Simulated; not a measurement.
He+, configuration 1s1.

All-electron calculation, non-relativistic Kohn-Sham, HCTH/407, spin-polarised, spherical densities, point nucleus; open shells are filled with parallel spins first. Program: a radial shooting solver on a logarithmic mesh with Libxc functionals.

Energy parts (eV):
part                    energy
total                  -54.596
kinetic                 54.121
electron-nucleus      -108.535
Hartree                 16.914
exchange-correlation   -17.096

Orbitals (lengths in bohr, moments of r in powers of bohr; r(90%) holds 90 % of the orbital's charge):
1s up: occ. 1; eigenvalue (eV) -42.2822; <r> 0.7565; r(90%) 1.35; <r^4> 1.541

The highest occupied level is 1s up at -42.282 eV. The density falls to 0.001 e/bohr^3 at r = 1.98 bohr. The electron density at the nucleus is 2.544 e/bohr^3. Summed over all electrons, <r^2> = 0.7694 bohr^2, which gives a Langevin (diamagnetic) susceptibility term of -0.609 x 10^-6 cm^3/mol. The spin density at the nucleus is 2.544 e/bohr^3 (1s 2.544), a Fermi contact field of 133 T. Spin moment in Bohr magnetons: 1. For comparison, the ionisation energy in NIST's Atomic Spectra Database is 54.418 eV (theoretical). In exact Kohn-Sham theory the highest level is minus the ionisation energy, but local and semilocal functionals leave it too shallow, through self-interaction and a potential that decays too fast; potentials with the right tail come closer. Virial ratio -V/T = 2.00879.

The run behind this took 0.06 s of wall time on one thread (processor not recorded).
